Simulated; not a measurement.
The protactinium ion Pa48+, 43 electrons, occupied as [Kr] 4d7 (the NIST ground configuration). All-electron calculation, Dirac Kohn-Sham, BLYP, spin-unpolarised, spherical densities, finite nucleus; open shells fill j = l - 1/2 first; Fermi nuclear charge, rms radius 5.6995 fm. Program: a radial shooting solver on a logarithmic mesh with Libxc functionals.

Unscreened Slater integrals over Kohn-Sham orbitals (hartree). Large and small components are both included.

| integral | value |
|---|---|
| F0(4d5/2,4d5/2) | 2.7945 |
| F2(4d5/2,4d5/2) | 1.4185 |
| F4(4d5/2,4d5/2) | 0.96648 |
| F0(4d5/2,4d3/2) | 2.8268 |
| F2(4d5/2,4d3/2) | 1.4308 |
| G2(4d5/2,4d3/2) | 1.4187 |
| G4(4d5/2,4d3/2) | 0.96717 |
| F0(4d5/2,4p3/2) | 2.7675 |
| F2(4d5/2,4p3/2) | 1.4076 |
| G1(4d5/2,4p3/2) | 1.7268 |
| G3(4d5/2,4p3/2) | 1.1122 |
| F0(4d5/2,4p1/2) | 2.8867 |
| G3(4d5/2,4p1/2) | 1.1641 |
| F0(4d3/2,4d3/2) | 2.8609 |
| F2(4d3/2,4d3/2) | 1.4463 |
| F0(4d3/2,4p3/2) | 2.7982 |
| F2(4d3/2,4p3/2) | 1.4160 |
| G1(4d3/2,4p3/2) | 1.7075 |
| G3(4d3/2,4p3/2) | 1.1041 |
| F0(4d3/2,4p1/2) | 2.9235 |
| G1(4d3/2,4p1/2) | 1.8726 |
| F0(4p3/2,4p3/2) | 2.7505 |
| F2(4p3/2,4p3/2) | 1.4221 |
| F0(4p3/2,4p1/2) | 2.8635 |
| G2(4p3/2,4p1/2) | 1.4033 |
| F0(4p1/2,4p1/2) | 3.0006 |

The calculation behind this took 0.11 s of wall time on one thread (processor not recorded).
